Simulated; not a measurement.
The xenon ion Xe14+, configuration [Ar] 3d9 4s2 4p6 4d5 (not the ground configuration).

Calculated with a radial shooting solver on a logarithmic mesh with Libxc functionals: scalar-relativistic Kohn-Sham, LDA (Slater exchange, Perdew-Wang correlation), spin-polarised, spherical densities, finite nucleus; open shells are filled with parallel spins first (spin-orbit coupling, left out, can overturn this in heavy ions); Fermi nuclear charge, rms radius 4.7859 fm.

Energy parts (hartree):
| part | energy |
|---|---|
| total | -7347.88197 |
| kinetic | 7730.15373 |
| electron-nucleus | -17308.29432 |
| Hartree | 2398.37190 |
| exchange-correlation | -168.11327 |

Orbitals (lengths in bohr, moments of r in powers of bohr; <r^-3> diverges for s and p1/2; r(90%) holds 90 % of the orbital's charge):
orbital  occ.  eigenvalue (hartree)      <r>      <r^2>  r(90%)  <r^-3>
1s up       1             -1274.863  0.02668  0.0009655  0.0480       -
1s down     1             -1274.857  0.02668  0.0009654  0.0480       -
2s up       1             -209.6506   0.1147    0.01550   0.177       -
2s down     1             -209.4648   0.1146    0.01549   0.177       -
2p up       3             -189.5923   0.1003    0.01227   0.163    6165
2p down     3             -189.4439   0.1003    0.01226   0.163    6171
3s up       1             -52.43398   0.3041     0.1056   0.446       -
3s down     1             -52.26721   0.3040     0.1055   0.446       -
3p up       3             -45.96671   0.3012     0.1051   0.451    1222
3p down     3             -45.79496   0.3011     0.1050   0.451    1220
3d up       5             -36.50178   0.2760    0.08978   0.432   169.8
3d down     4             -36.29298   0.2761    0.08983   0.432   169.5
4s up       1             -17.88395   0.6758     0.5134   0.964       -
4s down     1             -17.60266   0.6767     0.5150   0.966       -
4p up       3             -15.68289   0.7051     0.5622    1.02   289.8
4p down     3             -15.40532   0.7068     0.5651    1.02   288.5
4d up       5             -12.42823   0.7464     0.6376    1.10   35.67
4d down     0             -12.15672   0.7500     0.6444    1.11   35.43

The highest occupied level is 4d up at -338.19 eV. The density falls to 0.001 e/bohr^3 at r = 1.84 bohr. The spin density at the nucleus is -9.12 e/bohr^3 (1s -1.71, 2s -12.19, 3s 3.23, 4s 1.55). The electron density at the nucleus is 2.796e+05 e/bohr^3 (large components only).

The calculation behind this needed 0.34 s of wall time on one thread (processor not recorded).
